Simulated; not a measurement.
Relaxation of a periodic cell of 20 atoms, H13O6F (contents 6 H2O + 1 HF, density as packed 0.77 g/cm³ with natural masses), to a largest force component of 0.3 eV/Å in at most 15 steps.

Theory: DFT PBE-D3(BJ), scalar-relativistic, plane waves, PAW. Settings: accuracy low, cutoff 420 eV, k mesh 1x1x1, fermi-dirac smearing 0.05 eV, no spin polarisation.

```xyz
20
Lattice="6.5281 0.0000 0.0000 0.0000 6.5281 0.0000 0.0000 0.0000 6.5281" Properties=species:S:1:pos:R:3:forces:R:3
O 2.177 0.419 3.302 -0.77 -0.50 0.33
H 1.810 1.220 2.901 0.02 0.03 -0.12
H 2.388 -0.147 2.545 0.34 0.21 -0.35
O 5.030 3.076 4.393 0.06 0.24 -0.23
H 5.434 3.875 4.762 0.13 0.13 -0.09
H 5.136 3.180 3.436 0.09 -0.09 -0.04
O 3.689 0.336 1.075 -0.24 -0.96 1.14
H 2.755 0.460 0.852 0.01 0.28 -0.36
H 3.994 -0.332 0.443 0.17 0.37 0.03
O 2.418 2.853 1.102 -0.26 0.17 0.39
H 3.330 3.145 1.252 0.02 -0.16 -0.10
H 2.354 2.774 0.139 -0.07 0.13 -0.14
O 5.802 1.169 6.190 1.94 -0.01 0.86
H 5.356 2.024 6.102 0.00 -0.40 -0.29
H 5.806 0.813 5.290 0.00 0.43 0.10
O 2.377 4.193 4.731 -0.18 0.21 0.20
H 2.380 4.969 4.152 -0.44 0.15 -0.11
H 2.416 3.443 4.119 0.23 -0.09 0.00
F 3.787 0.707 5.203 -0.69 -0.43 -0.83
H 3.562 -0.141 4.884 -0.37 0.28 -0.38
```

**Question.** Where does it end, and by what steps?

**Answer.** It did not converge within its limit. Limits of this set-up: coarse k mesh, low accuracy level. After 14 steps the energy has fallen by 3.654 eV; H14 moved furthest, 1.58 Å.

```
step  energy less start (eV)  largest force component (eV/Å)  accepted
   0                  0.0000                           1.939       yes
   1                 -0.8378                           1.227       yes
   2                 -1.4167                           1.855       yes
   3                 -1.8374                           1.214       yes
   4                 -2.1649                           1.398       yes
   5                 -2.3963                           1.804       yes
   6                 -2.6439                           1.056       yes
   7                 -2.7481                           2.184       yes
   8                 -2.9741                           0.926       yes
   9                 -3.0688                           0.746       yes
  10                 -3.1031                           2.064       yes
  11                 -3.2682                           1.451       yes
  12                 -3.4106                           0.906       yes
  13                 -3.5360                           0.703       yes
  14                 -3.6538                           0.585       yes
```

```xyz
20
Lattice="6.5281 0.0000 0.0000 0.0000 6.5281 0.0000 0.0000 0.0000 6.5281" Properties=species:S:1:pos:R:3
O 2.420 -0.048 3.848
H 1.646 0.512 4.164
H 2.743 0.269 2.934
O 4.757 3.027 3.974
H 5.193 3.892 3.866
H 4.818 2.599 3.086
O 3.472 0.825 1.581
H 2.915 1.586 1.232
H 3.730 0.318 0.785
O 2.016 2.952 0.899
H 2.451 3.712 1.333
H 1.949 3.231 -0.059
O 6.801 1.112 5.073
H 6.332 1.953 4.855
H 6.052 0.501 5.250
O 2.036 3.773 4.817
H 2.016 4.706 4.524
H 2.928 3.471 4.543
F 4.252 -0.259 5.422
H 3.473 -0.097 4.746
```

The run took 23 s on 1 thread of Arm Neoverse V1 (shared host), peak memory 0.33 GiB.
